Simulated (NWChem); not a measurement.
AlH4SO2F; SMILES of its parts S.[Al]([F])([OH])[OH]

```xyz
9

Al     0.1067    -0.5897     0.1291
F     -1.0743    -0.7006    -1.0581
O     -0.4071    -0.4881     1.7659
H     -0.2953    -1.2084     2.3881
O      1.6432    -1.2544    -0.1968
H      1.9175    -1.5311    -1.0718
S      0.2086     1.9330     0.0530
H     -1.0060     1.9817    -0.5398
H     -0.3118     1.8141     1.2996
```
Atoms are numbered in this order, from 1.

Coordinates come from a PBE0/def2-SVP optimisation.

**Question.** Give the principal values of the shielding tensors (ppm) of Al1, F2, O3, O5, S7 from LDA (Slater exchange, VWN5)/pcSseg-1, GIAO (NWChem), with their diamagnetic and paramagnetic parts as GIAO splits them.

**Answer.** 
```json
[
 {"atom": "Al1", "σ11": "388.6", "σ22": "468.3", "σ33": "517.8", "isotropic": "458.3", "diamagnetic": "796.7", "paramagnetic": "-338.5"},
 {"atom": "F2", "σ11": "255.2", "σ22": "287.1", "σ33": "408.8", "isotropic": "317.0", "diamagnetic": "471.0", "paramagnetic": "-154.0"},
 {"atom": "O3", "σ11": "260.0", "σ22": "299.5", "σ33": "346.6", "isotropic": "302.0", "diamagnetic": "388.6", "paramagnetic": "-86.6"},
 {"atom": "O5", "σ11": "279.2", "σ22": "303.3", "σ33": "344.1", "isotropic": "308.9", "diamagnetic": "388.1", "paramagnetic": "-79.3"},
 {"atom": "S7", "σ11": "568.0", "σ22": "658.4", "σ33": "785.8", "isotropic": "670.7", "diamagnetic": "1057.3", "paramagnetic": "-386.5"}
]
```
